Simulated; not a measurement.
Program: an electronic-structure code. Geometries: PBE0-D4/def2-TZVP. ΔE: electronic, gas phase. CCSD(T)/CBS adds triple-zeta CCSD(T) − MP2 to the extrapolated MP2 energy (def2 sets, frozen cores). This one scheme is used for every species. DFT in def2-TZVPP. B3LYP here is the variant with VWN-RPA as its local correlation; programs differ in this. Each species was taken in one conformer, which may not be the lowest.

Reaction (ligand exchange at the Si–F bond): `C[Si](O)(O)F` + `BO` → `BO[Si](C)(O)O` + H–F

```csv
level,ΔE (kJ/mol),difference from CCSD(T)/CBS
PBE-D4,56.8,5.4
r2SCAN-D4,59.0,7.6
PBE0-D4,54.3,2.9
B3LYP-D4,54.9,3.5
ωB97X-V,57.3,5.9
ωB97M-V,56.9,5.5
PBE,62.7,11.3
r2SCAN,60.8,9.4
B3LYP,64.2,12.8
MP2/def2-TZVPP,51.1,-0.3
SCS-MP2/def2-TZVPP,54.0,2.6
CCSD/def2-TZVPP,54.1,2.7
HF/def2-QZVPP,61.3,9.9
MP2/def2-QZVPP,50.2,-1.2
HF/CBS(def2),61.3,9.9
MP2/CBS(def2),49.6,-1.8
CCSD(T)/CBS,51.4,0
```

Largest T1 diagnostic among the species: 0.014.

In def2-TZVPP, CCSD(T) changes the Hartree–Fock value by −8.5 kJ/mol (the triples alone add −1.3 kJ/mol) and MP2 changes it by −10.2 kJ/mol. The D4 term adds −9.2 kJ/mol with B3LYP and −5.3 kJ/mol with PBE0; it sums over pairs of atoms, weighted by their polarisabilities, and B3LYP, whose exchange is more repulsive, gets the larger term. From PBE to PBE0 (25 % exact exchange), in def2-TZVPP and without D4, ΔE moves by −3.0 kJ/mol.

CCSD(T)/CBS has its own doubt, a few kJ/mol and more with outer-core shells, so smaller differences from it don't rank the levels.

Wall times of runs on species here (2 to 13 atoms): PBE0-D4/def2-TZVPP single point (4 runs), 0.15 to 6.5 s each on 2 threads, plus one NVIDIA H100 GPU for one of the runs; CCSD(T)/def2-QZVPP single point (3 runs), 0.75 to 37 s each on 2 threads, plus one NVIDIA H100 GPU for one of the runs. The processor was AMD EPYC 7R13 (where recorded). Some hosts and some GPUs were shared, and the program was a development build.
